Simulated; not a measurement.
Species: the mendelevium ion Md22+. Configuration: [Xe] 4f14 5d10 6s1. Method: Dirac Kohn-Sham, BLYP, spin-unpolarised, spherical densities, finite nucleus; Fermi nuclear charge, rms radius 5.89 fm (estimated from 0.836 A^(1/3) + 0.57 fm); computed with a radial shooting solver on a logarithmic mesh with Libxc functionals.

Unscreened Slater integrals over Kohn-Sham orbitals (hartree). Large and small components are both included. Empty in this configuration: 6p1/2.

| integral | value |
|---|---|
| F0(6s1/2,6s1/2) | 0.90713 |
| F0(6s1/2,5d5/2) | 1.0344 |
| G2(6s1/2,5d5/2) | 0.18717 |
| F0(6s1/2,5d3/2) | 1.0418 |
| G2(6s1/2,5d3/2) | 0.16953 |
| F0(6s1/2,5p3/2) | 1.0550 |
| G1(6s1/2,5p3/2) | 0.12744 |
| F0(6s1/2,6p1/2) | 0.88989 |
| G1(6s1/2,6p1/2) | 0.61707 |
| F0(5d5/2,5d5/2) | 1.3184 |
| F2(5d5/2,5d5/2) | 0.70042 |
| F4(5d5/2,5d5/2) | 0.48344 |
| F0(5d5/2,5d3/2) | 1.3370 |
| F2(5d5/2,5d3/2) | 0.70882 |
| G2(5d5/2,5d3/2) | 0.70547 |
| G4(5d5/2,5d3/2) | 0.48707 |
| F0(5d5/2,5p3/2) | 1.3701 |
| F2(5d5/2,5p3/2) | 0.72647 |
| G1(5d5/2,5p3/2) | 0.91902 |
| G3(5d5/2,5p3/2) | 0.58559 |
| F0(5d5/2,6p1/2) | 1.0065 |
| G3(5d5/2,6p1/2) | 0.14972 |
| F0(5d3/2,5d3/2) | 1.3568 |
| F2(5d3/2,5d3/2) | 0.71961 |
| F0(5d3/2,5p3/2) | 1.3919 |
| F2(5d3/2,5p3/2) | 0.74080 |
| G1(5d3/2,5p3/2) | 0.94073 |
| G3(5d3/2,5p3/2) | 0.60053 |
| F0(5d3/2,6p1/2) | 1.0134 |
| G1(5d3/2,6p1/2) | 0.14384 |
| F0(5p3/2,5p3/2) | 1.4310 |
| F2(5p3/2,5p3/2) | 0.77021 |
| F0(5p3/2,6p1/2) | 1.0256 |
| G2(5p3/2,6p1/2) | 0.11194 |
| F0(6p1/2,6p1/2) | 0.87402 |

The calculation behind this took 0.17 s of wall time on one thread (processor not recorded).
